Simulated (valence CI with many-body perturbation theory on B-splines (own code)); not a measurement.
**Es85+: electric-dipole lines**

Level of theory: relativistic CI+MBPT: four valence electrons over a frozen Dirac-Fock core [Ne], radial functions for each j: 11 s, 11 p, 9 d, 7 f, 5 g, 2 h, 1 i, with the one-electron correlation potential Σ1 (screened to all orders), the two-electron term Σ2, the three-electron term Σ3, Breit, model QED; selected single and double excitations, second order for the rest (own B-spline code, finite nucleus).

The last digits are not significant, and no measured levels were compared; by estimate large intervals hold to a few tenths of a per cent, small ones and those within an open d or f shell to about a per cent.

Lines 1 to 50 of 275 in falling wavelength, among levels below 303.37 Ry, chosen from the strongest by gf and those to the six lowest levels. Wavelengths and rates use the calculated energies. Electric multipoles are in the length gauge, E1 and E2 with the static RPA response of the core. Weak lines are less certain than strong ones. Lines between different terms over intervals too small for the method are left out, as are lines whose strength nearly cancels. The highest levels of a list are the least certain.

Levels are named by their leading jj configuration (3d3/2^4 stands for four electrons in 3d with j = 3/2), which in mixed levels can hold well under half, so a name can repeat and another be missing. Letters in brackets count levels of one name in rising energy.

| λ vac (nm) | Upper | Lower | A (s⁻¹) | S (a.u.) |
| --- | --- | --- | --- | --- |
| 6.105 | (3p1/2^2 3p3/2 3d3/2) J=3 | (3s^2 3d3/2^2) J=2 | 9.23e+09 | 7.26e-03 |
| 5.609 | (3s 3p1/2^2 3d3/2) J=2 | (3s^2 3p1/2 3d3/2) J=1 | 1.39e+10 | 6.04e-03 |
| 5.319 | (3s 3p1/2 3p3/2 3d3/2) J=4 | (3s^2 3p3/2 3d3/2) J=3 | 2.30e+10 | 1.54e-02 |
| 5.259 | (3s 3p1/2 3d3/2^2) J=3 | (3s 3p1/2 3p3/2 3d3/2) J=2 [d] | 1.47e+10 | 7.37e-03 |
| 4.917 | (3s 3p1/2 3p3/2 3d5/2) J=4 [b] | (3s^2 3p3/2 3d5/2) J=3 | 1.42e+10 | 7.52e-03 |
| 4.781 | (3s 3p1/2 3d3/2^2) J=2 [b] | (3s^2 3d3/2^2) J=2 | 2.28e+10 | 6.16e-03 |
| 4.749 | (3s 3p1/2 3p3/2 3d3/2) J=1 [c] | (3s^2 3p3/2 3d3/2) J=1 | 2.98e+10 | 4.73e-03 |
| 4.715 | (3s 3p1/2 3p3/2 3d5/2) J=5 | (3s^2 3p3/2 3d5/2) J=4 | 4.61e+10 | 2.62e-02 |
| 4.708 | (3s 3p1/2 3p3/2 3d3/2) J=3 [a] | (3s 3p1/2 3p3/2^2) J=2 [b] | 1.33e+10 | 4.78e-03 |
| 4.675 | (3s 3p1/2 3p3/2^2) J=3 | (3s^2 3p3/2^2) J=2 | 3.66e+10 | 1.29e-02 |
| 4.651 | (3s 3p1/2^2 3p3/2) J=2 | (3s^2 3p1/2 3p3/2) J=2 | 2.86e+10 | 7.10e-03 |
| 4.609 | (3s 3p1/2 3p3/2 3d5/2) J=4 [c] | (3s^2 3p3/2 3d5/2) J=3 | 3.35e+10 | 1.46e-02 |
| 4.542 | (3s 3p1/2 3p3/2 3d5/2) J=3 [b] | (3s^2 3p3/2 3d5/2) J=2 | 4.56e+10 | 1.48e-02 |
| 4.534 | (3s 3p1/2 3p3/2 3d5/2) J=2 [c] | (3s^2 3p3/2 3d5/2) J=1 | 2.82e+10 | 6.48e-03 |
| 4.522 | (3s 3p1/2 3d3/2^2) J=3 | (3s 3p1/2 3p3/2 3d3/2) J=3 [c] | 2.17e+10 | 6.94e-03 |
| 4.506 | (3s 3p1/2 3p3/2 3d5/2) J=1 [c] | (3s^2 3p3/2 3d5/2) J=1 | 4.67e+10 | 6.33e-03 |
| 4.497 | (3s 3p1/2^2 3d5/2) J=3 | (3s^2 3p1/2 3d5/2) J=3 | 3.99e+10 | 1.25e-02 |
| 4.489 | (3s 3p1/2 3p3/2 3d3/2) J=3 [c] | (3s^2 3p3/2 3d3/2) J=3 | 5.04e+10 | 1.57e-02 |
| 4.449 | (3s 3p1/2^2 3p3/2) J=2 | (3s^2 3p1/2 3p3/2) J=1 | 3.86e+10 | 8.38e-03 |
| 4.438 | (3p1/2^2 3p3/2 3d3/2) J=1 | (3s 3p1/2 3p3/2 3d3/2) J=1 [c] | 5.09e+10 | 6.59e-03 |
| 4.438 | (3s 3p1/2^2 3d5/2) J=3 | (3s^2 3p1/2 3d5/2) J=2 | 6.24e+10 | 1.88e-02 |
| 4.369 | (3p1/2^2 3p3/2^2) J=2 | (3s 3p1/2 3p3/2^2) J=1 [a] | 3.17e+10 | 6.52e-03 |
| 4.352 | (3s 3p1/2 3p3/2 3d5/2) J=2 [b] | (3s^2 3p3/2 3d5/2) J=2 | 4.12e+10 | 8.39e-03 |
| 4.337 | (3s 3p1/2^2 3d3/2) J=1 | (3s^2 3p1/2 3d3/2) J=2 | 7.81e+10 | 9.43e-03 |
| 4.332 | (3p1/2^2 3p3/2 3d3/2) J=2 | (3s 3p1/2 3p3/2 3d3/2) J=3 [b] | 3.29e+10 | 6.60e-03 |
| 4.297 | (3p1/2^2 3p3/2^2) J=2 | (3s 3p1/2 3p3/2^2) J=2 [b] | 3.86e+10 | 7.55e-03 |
| 4.272 | (3s 3p1/2 3p3/2 3d5/2) J=2 [c] | (3s^2 3p3/2 3d5/2) J=3 | 4.07e+10 | 7.84e-03 |
| 4.257 | (3s 3p1/2 3p3/2 3d5/2) J=2 [d] | (3s^2 3p3/2 3d5/2) J=1 | 3.53e+10 | 6.73e-03 |
| 4.254 | (3p1/2^2 3p3/2 3d3/2) J=3 | (3s 3p1/2 3p3/2 3d3/2) J=2 [c] | 2.42e+10 | 6.44e-03 |
| 4.249 | (3s 3p1/2 3p3/2 3d5/2) J=3 [d] | (3s^2 3p3/2 3d5/2) J=3 | 4.77e+10 | 1.26e-02 |
| 4.217 | (3s 3p1/2 3p3/2^2) J=2 [b] | (3s^2 3p3/2^2) J=2 | 5.73e+10 | 1.06e-02 |
| 4.217 | (3s 3p1/2^2 3d3/2) J=1 | (3s 3p1/2^2 3p3/2) J=1 | 3.21e+10 | 3.56e-03 |
| 4.199 | (3s 3p1/2 3p3/2 3d5/2) J=4 [b] | (3s^2 3p3/2 3d5/2) J=4 | 2.44e+10 | 8.01e-03 |
| 4.174 | (3s 3p1/2^2 3d5/2) J=2 | (3s^2 3p1/2 3d5/2) J=3 | 8.96e+10 | 1.61e-02 |
| 4.169 | (3s 3p1/2^2 3d3/2) J=2 | (3s^2 3p1/2 3d3/2) J=2 | 6.70e+10 | 1.20e-02 |
| 4.156 | (3s 3p1/2^2 3p3/2) J=1 | (3s^2 3p1/2 3p3/2) J=2 | 8.54e+10 | 9.07e-03 |
| 4.150 | (3p1/2^2 3p3/2 3d3/2) J=3 | (3s 3p1/2 3p3/2 3d3/2) J=3 [c] | 5.06e+10 | 1.25e-02 |
| 4.150 | (3s 3p1/2 3p3/2^2) J=1 [a] | (3s^2 3p3/2^2) J=2 | 4.83e+10 | 5.11e-03 |
| 4.137 | (3s 3p1/2 3d3/2^2) J=3 | (3s 3p1/2 3p3/2 3d3/2) J=2 [b] | 2.05e+10 | 5.02e-03 |
| 4.132 | (3s 3p1/2 3d3/2^2) J=1 [a] | (3s 3p1/2 3p3/2 3d3/2) J=2 [d] | 3.87e+10 | 4.04e-03 |
| 4.122 | (3s 3p1/2^2 3d5/2) J=2 | (3s^2 3p1/2 3d5/2) J=2 | 2.32e+10 | 4.00e-03 |
| 4.121 | (3p1/2^2 3p3/2 3d3/2) J=2 | (3s 3p1/2 3p3/2 3d3/2) J=2 [b] | 6.26e+10 | 1.08e-02 |
| 4.116 | (3s 3p1/2 3p3/2 3d3/2) J=1 [d] | (3s^2 3p3/2 3d3/2) J=2 | 4.11e+10 | 4.24e-03 |
| 4.114 | (3p1/2^2 3p3/2 3d3/2) J=1 | (3p1/2^2 3p3/2^2) J=0 | 4.16e+10 | 4.29e-03 |
| 4.058 | (3s 3p1/2^2 3d3/2) J=2 | (3s 3p1/2^2 3p3/2) J=1 | 2.37e+10 | 3.91e-03 |
| 4.045 | (3s^2 3p1/2 3d3/2) J=2 | (3s^2 3p1/2 3p3/2) J=2 | 2.52e+10 | 4.11e-03 |
| 4.045 | (3s 3p1/2 3p3/2 3d3/2) J=2 [b] | (3s 3p1/2 3p3/2^2) J=2 [b] | 5.39e+10 | 8.80e-03 |
| 4.043 | (3p1/2^2 3p3/2 3d3/2) J=1 | (3s 3p1/2 3p3/2 3d3/2) J=2 [b] | 4.22e+10 | 4.13e-03 |
| 4.038 | (3p1/2^2 3p3/2^2) J=0 | (3s 3p1/2 3p3/2^2) J=1 [a] | 1.75e+11 | 5.67e-03 |
| 4.025 | (3s 3p1/2 3p3/2 3d5/2) J=2 [d] | (3s^2 3p3/2 3d5/2) J=3 | 2.97e+10 | 4.78e-03 |

Run time: the run behind this took 3.5 min of wall time on one thread of Arm Neoverse V1. The host was shared, so the time is rough.
